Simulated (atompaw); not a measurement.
Building the PAW (atompaw) potential for argon (Ar) (PBEsol, non-relativistic).

argon, PAW, made with atompaw 4.2.0.5 (PBEsol, non-relativistic). Core [Ne], reference 3s2 3p4 (charge +2). Waves: 3s (bound): rc 1.35 bohr; 3s channel at 0.5 Ry: rc 1.35 bohr; 3p (bound): rc 1.35 bohr; 3p channel at -1.9 Ry: rc 1.35 bohr. Local part: bessel scheme, radius 0.90 bohr. Core correction: smooth core density matched at 0.70 bohr. Augmentation charge: sinc compensation charge, radius 1.00 bohr; PAW radius 1.35 bohr; waves and projectors: custom polynom vanderbiltortho.

All-electron outer shells of the reference configuration (PBEsol, non-relativistic, ld1.x):

| shell | level (eV) | outermost node (bohr) | outermost maximum (bohr) |
| --- | --- | --- | --- |
| 3s | -50.17 | 0.52 | 1.16 |
| 3p | -35.37 | 0.49 | 1.23 |

Calculated quality:

```json
{
  "Cutoffs needed": "30 Ry and 45 Ry (the cutoffs (Ry, on a coarse ladder) from which the occupation-weighted sum of valence levels, in a spherical-Bessel basis at the reference potential, stays within 10 and 1 mRy of its value at 400 Ry)",
  "Ghost test": "no extra level below or beside the all-electron valence levels (s, p, d, f tested) (spherical-Bessel basis up to 400 Ry, 20 bohr box)",
  "Lowest eigenvalue of the overlap operator": "0.12 (s channel)",
  "Overlap eigenvalues printed by atompaw (projector basis)": "0.0284, 1.15, 73.3, 9.44e+03",
  "Share of each valence orbital outside the PAW sphere": "3s 44 %, 3p 54 %"
}
```

Generation and tests took about 0.34 s on one core of a shared server CPU.
